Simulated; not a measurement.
Program: an electronic-structure code.

Input file:

```yaml
crystal:
  periodic: [false, false, false]
  atoms:
    - { symbol: C, position_ang: [-2.102156, 0.294661, 0.425269] }
    - { symbol: C, position_ang: [-0.765001, 0.331525, 0.684622] }
    - { symbol: O, position_ang: [-0.135462, 0.109199, 2.007058] }
    - { symbol: Si, position_ang: [0.604462, 0.626274, -0.669045] }
    - { symbol: C, position_ang: [1.641225, -0.93724, -0.843059] }
    - { symbol: H, position_ang: [-2.494906, 0.388333, -0.620479] }
    - { symbol: H, position_ang: [-2.969265, 0.034769, 1.110583] }
    - { symbol: H, position_ang: [-0.822039, -0.120973, 2.693007] }
    - { symbol: H, position_ang: [1.45379, 1.795321, -0.468268] }
    - { symbol: H, position_ang: [-0.176496, 0.749485, -1.89618] }
    - { symbol: H, position_ang: [2.654443, -0.749656, -1.356209] }
    - { symbol: H, position_ang: [1.123308, -1.785161, -1.443079] }
    - { symbol: H, position_ang: [1.87256, -1.399941, 0.240991] }
basis:
  gaussian: { orbitals: STO-3G }
hamiltonian:
  xc: pbe
md:
  timestep: 1.0
  n_steps: 25
  ensemble: nvt_nose_hoover
  temperature: 30000.0
  initial_velocities: maxwell_boltzmann
  seed: 14828
  nose_hoover: { tau: 300.0, chain_length: 1 }
scf:
  lower_state_search: "off"
```

Command:

```bash
$ dft run input.yaml --threads 1 --pin off --max-ram 2048MiB --backend cpu --events-out ev --progress --plain --runs-dir out
```

Question: What happens when this is run, and what is wrong with the input?

Answer: The starting temperature is far beyond what bonds survive. The program accepted the input, but its numbers aren't properties of this system. The run went to its last step.

```
md step     0: t =     0.00 fs  T = 30000.0 K  F+E_penalty+E_count = -12995.69024590 eV  E_kin = 42.655800 eV  conserved = -12953.03444625 eV  (14 SCF iters)
md step     1: t =     1.00 fs  T = 27599.9 K  F+E_penalty+E_count = -12991.37549190 eV  E_kin = 39.243239 eV  conserved = -12952.13226206 eV  (26 SCF iters)
md step     2: t =     2.00 fs  T = 24720.3 K  F+E_penalty+E_count = -12987.20383597 eV  E_kin = 35.148756 eV  conserved = -12952.05516300 eV  (25 SCF iters)
md step     3: t =     3.00 fs  T = 23766.7 K  F+E_penalty+E_count = -12986.19134229 eV  E_kin = 33.792911 eV  conserved = -12952.39871290 eV  (27 SCF iters)
md step     4: t =     4.00 fs  T = 21551.5 K  F+E_penalty+E_count = -12982.80877744 eV  E_kin = 30.643269 eV  conserved = -12952.16612644 eV  (29 SCF iters)
md step     5: t =     5.00 fs  T = 18858.5 K  F+E_penalty+E_count = -12978.73330631 eV  E_kin = 26.814103 eV  conserved = -12951.92030147 eV  (45 SCF iters)
md step     6: t =     6.00 fs  T = 16916.5 K  F+E_penalty+E_count = -12976.02573717 eV  E_kin = 24.052950 eV  conserved = -12951.97451733 eV  (36 SCF iters)
md step     7: t =     7.00 fs  T = 15919.6 K  F+E_penalty+E_count = -12974.62065530 eV  E_kin = 22.635477 eV  conserved = -12951.98771479 eV  (34 SCF iters)
md step     8: t =     8.00 fs  T = 15711.0 K  F+E_penalty+E_count = -12974.34564483 eV  E_kin = 22.338815 eV  conserved = -12952.01037702 eV  (34 SCF iters)
md step     9: t =     9.00 fs  T = 16066.1 K  F+E_penalty+E_count = -12974.88288298 eV  E_kin = 22.843762 eV  conserved = -12952.04392183 eV  (32 SCF iters)
md step    10: t =    10.00 fs  T = 16646.1 K  F+E_penalty+E_count = -12975.74076435 eV  E_kin = 23.668473 eV  conserved = -12952.07862318 eV  (31 SCF iters)
md step    11: t =    11.00 fs  T = 17116.7 K  F+E_penalty+E_count = -12976.42795262 eV  E_kin = 24.337577 eV  conserved = -12952.09852593 eV  (31 SCF iters)
md step    12: t =    12.00 fs  T = 17391.3 K  F+E_penalty+E_count = -12976.76818468 eV  E_kin = 24.727947 eV  conserved = -12952.05047930 eV  (31 SCF iters)
md step    13: t =    13.00 fs  T = 17883.7 K  F+E_penalty+E_count = -12977.45118419 eV  E_kin = 25.428117 eV  conserved = -12952.03568128 eV  (29 SCF iters)
md step    14: t =    14.00 fs  T = 18538.0 K  F+E_penalty+E_count = -12978.53829342 eV  E_kin = 26.358466 eV  conserved = -12952.19512376 eV  (24 SCF iters)
md step    15: t =    15.00 fs  T = 18418.7 K  F+E_penalty+E_count = -12978.31356671 eV  E_kin = 26.188760 eV  conserved = -12952.14304811 eV  (24 SCF iters)
md step    16: t =    16.00 fs  T = 17817.9 K  F+E_penalty+E_count = -12977.53778169 eV  E_kin = 25.334613 eV  conserved = -12952.22451852 eV  (31 SCF iters)
md step    17: t =    17.00 fs  T = 16894.9 K  F+E_penalty+E_count = -12975.96625785 eV  E_kin = 24.022217 eV  conserved = -12951.96859165 eV  (33 SCF iters)
md step    18: t =    18.00 fs  T = 17061.4 K  F+E_penalty+E_count = -12976.41131447 eV  E_kin = 24.258957 eV  conserved = -12952.18027421 eV  (31 SCF iters)
md step    19: t =    19.00 fs  T = 17494.4 K  F+E_penalty+E_count = -12977.07732999 eV  E_kin = 24.874639 eV  conserved = -12952.23426730 eV  (24 SCF iters)
md step    20: t =    20.00 fs  T = 16820.0 K  F+E_penalty+E_count = -12975.99001043 eV  E_kin = 23.915745 eV  conserved = -12952.10970204 eV  (25 SCF iters)
md step    21: t =    21.00 fs  T = 15836.3 K  F+E_penalty+E_count = -12974.54875294 eV  E_kin = 22.516938 eV  conserved = -12952.07115288 eV  (25 SCF iters)
md step    22: t =    22.00 fs  T = 15063.3 K  F+E_penalty+E_count = -12973.40956843 eV  E_kin = 21.417915 eV  conserved = -12952.03491165 eV  (27 SCF iters)
md step    23: t =    23.00 fs  T = 14872.6 K  F+E_penalty+E_count = -12973.12463371 eV  E_kin = 21.146716 eV  conserved = -12952.02521017 eV  (32 SCF iters)
md step    24: t =    24.00 fs  T = 15262.6 K  F+E_penalty+E_count = -12973.75489834 eV  E_kin = 21.701235 eV  conserved = -12952.10525784 eV  (32 SCF iters)
md step    25: t =    25.00 fs  T = 15621.1 K  F+E_penalty+E_count = -12974.29071006 eV  E_kin = 22.210949 eV  conserved = -12952.13600315 eV  (33 SCF iters)
Total energy: -12974.29074090 eV, -476.7963904379 hartree
Atom 0 at    -1.541026     1.451566     1.976591 Å, force     1.430961    -2.998862     2.232854 eV/Å
Atom 1 at    -1.594385    -1.197586    -0.370218 Å, force     1.880952     1.714323     6.187610 eV/Å
Atom 2 at    -0.850442    -0.012759     0.482960 Å, force    -3.028814    -3.259512    -1.859386 eV/Å
Atom 3 at     0.745606     0.529219    -0.108008 Å, force     0.711805    -4.311678     5.187439 eV/Å
Atom 4 at     2.227013    -0.667252    -0.910341 Å, force    -0.352806    -0.230464     4.266494 eV/Å
Atom 5 at    -2.027478    -2.244360     1.271179 Å, force     0.509270     2.101712    -3.320490 eV/Å
Atom 6 at    -1.252166     0.808311     3.270023 Å, force    -0.697221     1.574842    -3.742312 eV/Å
Atom 7 at    -1.686633     6.075693    -0.666376 Å, force     0.004886    -0.004539     0.000745 eV/Å
Atom 8 at     0.849118     1.102094     1.486011 Å, force     0.795972    -0.639592    -3.250773 eV/Å
Atom 9 at     0.488344     1.406227    -1.051595 Å, force    -0.689308     3.585459    -3.295538 eV/Å
Atom 10 at     2.823412     0.106729    -0.385491 Å, force     1.805638     0.639801    -2.031394 eV/Å
Atom 11 at     2.404247    -0.977455    -1.978676 Å, force    -0.405740     1.306055     0.697328 eV/Å
Atom 12 at     2.674525    -1.507204    -0.240062 Å, force    -1.965595     0.522454    -1.072577 eV/Å
Dipole moment:     0.768806    -0.345769    -0.023164 e Å
```

Run time: the PBE/STO-3G dynamics run behind this (13 atoms in its input) took 52 s (wall time) on one thread of Arm Neoverse V1. The host was shared, and the program was a development build.
